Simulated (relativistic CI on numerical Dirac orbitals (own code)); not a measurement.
**Ions with 14 electrons, Cm⁸²⁺ to Lr⁸⁹⁺**

These numbers are calculated, not measured: Dirac-Coulomb-Breit CI, separate exchange-only KLI orbitals for each configuration, a model potential for QED, unscaled Slater integrals (own radial code, finite nucleus).

Configuration list (outside the closed core [Ne]): 3s2.3p2, 3s.3p3, 3s2.3p.3d, 3p4, 3s.3p2.3d, 3s2.3d2, 3s.3d3, 3p2.3d2, 3p.3d3. Double excitations out of closed p, d and f shells are left out; levels of such configurations are missing from the list, as are those of other unlisted configurations, and high levels can miss mixing partners.

Energies above each ion's lowest level, in eV. Levels are followed by their leading LS label, which can pass from one level to another where the coupling changes.

| Ion | 3s2.3p2 3P_0 | 3s2.3p2 3P_1 | 3s2.3p2 1D_2 | 3s.3p3 3P°_2 | 3s.3p3 1P°_1 | 3s2.3p.3d 3F°_2 | 3s2.3p.3d 3D°_1 |
| --- | --- | --- | --- | --- | --- | --- | --- |
| Cm⁸²⁺ | 0 | 1284.2 | 1296.3 | 1550.8 | 1583.1 | 1592 | 1666.6 |
| Bk⁸³⁺ | 0 | 1355.8 | 1368 | 1627.2 | 1659.5 | 1667.6 | 1743.8 |
| Cf⁸⁴⁺ | 0 | 1431 | 1443.2 | 1707.1 | 1739.4 | 1746.7 | 1824.5 |
| Es⁸⁵⁺ | ? | ? | ? | ? | ? | ? | ? |
| Fm⁸⁶⁺ | 0 | 1592.7 | 1605.1 | 1878.5 | 1910.7 | 1916.5 | 1997.6 |
| Md⁸⁷⁺ | 0 | 1679.7 | 1692.2 | 1970.3 | 2002.5 | 2007.5 | 2090.3 |
| No⁸⁸⁺ | 0 | 1771.1 | 1783.6 | 2066.5 | 2098.7 | 2102.9 | 2187.3 |
| Lr⁸⁹⁺ | 0 | 1867.1 | 1879.6 | 2166.9 | 2199.2 | 2202.9 | 2288.9 |

Question: Fill in the row of Es⁸⁵⁺.

Answer: 3s2.3p2 3P_0 0, 3s2.3p2 3P_1 1509.9, 3s2.3p2 1D_2 1522.2, 3s.3p3 3P°_2 1790.9, 3s.3p3 1P°_1 1823.2, 3s2.3p.3d 3F°_2 1829.6, 3s2.3p.3d 3D°_1 1909.1 (eV).

The lowest level keeps the configuration 3s2.3p2 and J = 0 throughout.

Between Z = 100 and 103 the energy of 3s2.3p2 3P_1 follows a local power law Z^5.4. For orientation: electrostatic splittings inside a shell grow about linearly with the screened charge, excitations that change n as its square, and fine structure as its fourth power; written in Z itself the exponents are larger, since the screened charge grows faster in proportion.

Run times: 8 timed runs behind this took 0.45 to 0.5 s of wall time each (median 0.46 s), on one thread of AMD EPYC 7R43 (Zen 3). The hosts were shared, so the times are rough.
